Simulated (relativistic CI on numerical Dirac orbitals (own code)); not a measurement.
## Line list: Electric-dipole lines, Ra⁶³⁺

Computed by Dirac-Coulomb-Breit CI, orbitals from a KLI potential per configuration, QED by a radiative potential, unscaled Slater integrals (own radial code, finite nucleus).

CI space (outside the closed core [Ne]): 3s²3p⁶3d⁷, 3s²3p⁵3d⁸, 3s²3p⁴3d⁹, 3s3p⁶3d⁸, 3p⁶3d⁹, 3s3p⁵3d⁹, 3s²3p⁶3d⁶4s, 3s²3p⁶3d⁶4p, 3s²3p⁴3d⁸4s, 3s²3p⁶3d⁶4d, 3s²3p⁴3d⁸4p, 3s²3p⁵3d⁷4s, 3s²3p⁶3d⁶4f, 3s²3p⁵3d⁷4p, 3s²3p⁶3d⁵4s², 3s3p⁶3d⁷4s. Levels of other configurations are missing.

```tsv
λ vac (Å)	Lower	Upper	A (s⁻¹)	gf	Branching (%)
4.2579	3s²3p⁶3d⁷ ⁴F9/2 [1]	3s²3p⁶3d⁶4p ²H°11/2 [166]	2.20e+13	7.17e-01	99.5
4.2605	3s²3p⁶3d⁷ ⁴F9/2 [1]	3s²3p⁶3d⁶4p ⁴F°9/2 [165]	1.81e+13	4.94e-01	99.4
4.2716	3s²3p⁶3d⁷ ⁴F9/2 [1]	3s²3p⁶3d⁶4p ⁴D°7/2 [159]	1.58e+13	3.45e-01	91.4
10.017	3s²3p⁶3d⁷ ²H9/2 [15]	3s²3p⁵3d⁸ ²F°7/2 [71]	1.49e+13	1.79e+00	57.5
10.082	3s²3p⁵3d⁸ ²G°9/2 [40]	3s²3p⁴3d⁹ ²F7/2 [96]	1.75e+13	2.13e+00	54.3
10.102	3s²3p⁶3d⁷ ²G7/2 [17]	3s²3p⁵3d⁸ ²D°5/2 [70]	1.32e+13	1.21e+00	52.3
10.111	3s²3p⁶3d⁷ ⁴F9/2 [5]	3s²3p⁵3d⁸ ²G°9/2 [56]	6.27e+12	9.62e-01	26.3
10.149	3s²3p⁶3d⁷ ⁴F7/2 [4]	3s²3p⁵3d⁸ ⁴D°7/2 [55]	5.95e+12	7.35e-01	28.0
10.158	3s²3p⁶3d⁷ ²D3/2 [19]	3s²3p⁵3d⁸ ²D°3/2 [78]	2.08e+13	1.28e+00	99.5
10.172	3s²3p⁵3d⁸ ²H°11/2 [35]	3s²3p⁴3d⁹ ²G9/2 [91]	2.01e+13	3.12e+00	69.0
10.198	3s²3p⁶3d⁷ ²H11/2 [9]	3s²3p⁵3d⁸ ²G°9/2 [56]	1.56e+13	2.43e+00	65.3
10.204	3s²3p⁶3d⁷ ²F7/2 [10]	3s²3p⁵3d⁸ ²F°5/2 [58]	1.25e+13	1.17e+00	54.1
10.213	3s²3p⁶3d⁷ ⁴F9/2 [5]	3s²3p⁵3d⁸ ⁴D°7/2 [55]	6.20e+12	7.75e-01	29.2
10.284	3s²3p⁶3d⁷ ⁴P5/2 [7]	3s²3p⁵3d⁸ ⁴D°7/2 [55]	7.02e+12	8.90e-01	33.0
10.312	3s²3p⁶3d⁷ ²H9/2 [15]	3s²3p⁵3d⁸ ²H°9/2 [69]	8.41e+12	1.34e+00	82.8
11.410	3s²3p⁵3d⁸ ⁴G°11/2 [20]	3s3p⁶3d⁸ ⁴F9/2 [74]	1.34e+13	2.61e+00	62.9
11.456	3s²3p⁵3d⁸ ⁴G°9/2 [29]	3s3p⁶3d⁸ ⁴F7/2 [81]	1.13e+13	1.79e+00	59.3
19.242	3s²3p⁶3d⁷ ⁴F9/2 [1]	3s²3p⁵3d⁸ ⁴D°7/2 [25]	4.21e+12	1.87e+00	89.8
19.402	3s²3p⁶3d⁷ ⁴F7/2 [4]	3s²3p⁵3d⁸ ⁴D°5/2 [37]	2.19e+12	7.42e-01	61.8
19.474	3s²3p⁶3d⁷ ⁴F9/2 [5]	3s²3p⁵3d⁸ ²G°7/2 [38]	3.46e+12	1.57e+00	81.5
19.599	3s²3p⁶3d⁷ ²D5/2 [3]	3s²3p⁵3d⁸ ²P°3/2 [28]	3.06e+12	7.04e-01	71.0
19.675	3s²3p⁶3d⁷ ⁴P5/2 [7]	3s²3p⁵3d⁸ ⁴S°3/2 [39]	3.43e+12	7.95e-01	86.1
19.689	3s²3p⁶3d⁷ ²H11/2 [9]	3s²3p⁵3d⁸ ²G°9/2 [40]	3.25e+12	1.89e+00	82.6
19.714	3s²3p⁵3d⁸ ⁴D°7/2 [25]	3s²3p⁴3d⁹ ²D5/2 [54]	5.05e+12	1.77e+00	64.9
19.959	3s²3p⁶3d⁷ ²D5/2 [3]	3s²3p⁵3d⁸ ²D°5/2 [27]	2.13e+12	7.62e-01	83.5
20.154	3s²3p⁶3d⁷ ²H9/2 [15]	3s²3p⁵3d⁸ ²G°7/2 [45]	2.22e+12	1.08e+00	82.3
20.271	3s²3p⁵3d⁸ ⁴F°9/2 [23]	3s²3p⁴3d⁹ ⁴F9/2 [50]	2.11e+12	1.30e+00	52.4
20.282	3s²3p⁶3d⁷ ⁴F9/2 [1]	3s²3p⁵3d⁸ ⁴F°9/2 [23]	2.09e+12	1.29e+00	96.3
20.515	3s²3p⁶3d⁷ ⁴F7/2 [4]	3s²3p⁵3d⁸ ⁴F°7/2 [30]	9.35e+11	4.72e-01	82.6
20.661	3s²3p⁶3d⁷ ²F7/2 [10]	3s²3p⁵3d⁸ ²G°7/2 [36]	1.47e+12	7.53e-01	73.5
```

Terms are leading LS components. Brackets give the number of a level in order of energy, since labels repeat. The list gives strong lines, with weight on those to low levels, without lines whose two gauges differ by over a factor of 2.5, among the lowest 200 of 2750 levels, so that lines to higher ones, which can be the strongest, are missing. Levels whose partners in the same complex of configurations lie outside the list can be far off, and so can their lines. Rates are taken at the computed energies, electric ones in the length gauge.

At this charge energies of transitions that change n are usually good to better than 1 %, and those within a shell (Δn = 0) to a few per cent.

LS names give the leading component of a level, which can be under half, so a name can repeat, a term be missing and a line seem to break the LS rules.

Run time: the run behind this took 2.4 s on one thread (processor not recorded).
